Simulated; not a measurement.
`C=C[Si](F)(F)Cl` + H₂ → `C=C[SiH](F)F` + HCl at 600 K and 1 bar (hydrogenolysis of the Si–Cl bond).

Isolated molecules relaxed with PBE0-D4/def2-TZVP; ΔE leaves out vibrations. CBS: MP2 limit from def2 TZ/QZ plus the TZ coupled-cluster correction, frozen cores. This one scheme is used for every species. Each species was taken in one conformer, which may not be the lowest.

```json
{"species": "`C=C[Si](F)(F)Cl`", "CCSD(T)/CBS energy (Eh)": "-1026.53542", "H − E (kJ/mol)": "194.5", "S (J/(mol·K))": "445.6"}
{"species": "H₂", "CCSD(T)/CBS energy (Eh)": "-1.17544", "H − E (kJ/mol)": "43.9", "S (J/(mol·K))": "150.8"}
{"species": "`C=C[SiH](F)F`", "CCSD(T)/CBS energy (Eh)": "-567.29655", "H − E (kJ/mol)": "205.1", "S (J/(mol·K))": "406.8"}
{"species": "HCl", "CCSD(T)/CBS energy (Eh)": "-460.38127", "H − E (kJ/mol)": "35.4", "S (J/(mol·K))": "207.2"}
```

H − E and S are ideal-gas, rigid-rotor, harmonic terms from PBE0-D4/def2-TZVP, for one conformer and one mirror image of each species. For small species the MP2-based limit differs from directly extrapolated CCSD(T) by up to some mEh (0.8 for H₂); such offsets cancel only in part. 1 Eh = 2625.50 kJ/mol, R = 8.31446 J/(mol·K).

Task: By hand: ΔE, ΔH, ΔS and ΔG.

Result: ΔE = (-567.29655) + (-460.38127) − (-1026.53542) − (-1.17544) = 0.03304 Eh = 86.7 kJ/mol. Δ(H − E) = 205.1 + 35.4 − 194.5 − 43.9 = 2.1, so ΔH = 88.8 kJ/mol. ΔS = 406.8 + 207.2 − 445.6 − 150.8 = 17.6 J/(mol·K). ΔG = 88.8 − 600 × (17.6)/1000 = 78.2 kJ/mol.

Task: By hand: the equilibrium constant, and the temperature at which ΔG would vanish if ΔH and ΔS stayed fixed.

Result: log₁₀ K = −ΔG/(RT ln 10) = -6.8. ΔG = 0 at ΔH/ΔS = 5045 K, far beyond where these terms or the molecules hold.

ΔH outweighs TΔS. A doubt of 5 kJ/mol in ΔE shifts log₁₀ K by 0.4 here. Other conformers and mirror images would add mixing entropy, several J/(mol·K) or more a flexible species. These are equilibria of isolated gas molecules and say nothing of rates. Largest T1 diagnostic: 0.012 (customary marks: 0.02 for closed shells, 0.045 for open ones).

Wall-clock times of runs on species here (2 to 9 atoms): PBE0-D4/def2-TZVP relaxation (4 runs), 0.15 to 66 s each; PBE0-D4/def2-TZVP vibrational analysis (4 runs), 0.15 s to 3.5 min each. They ran on 2 to 4 threads (processor not recorded). The program was a development build.
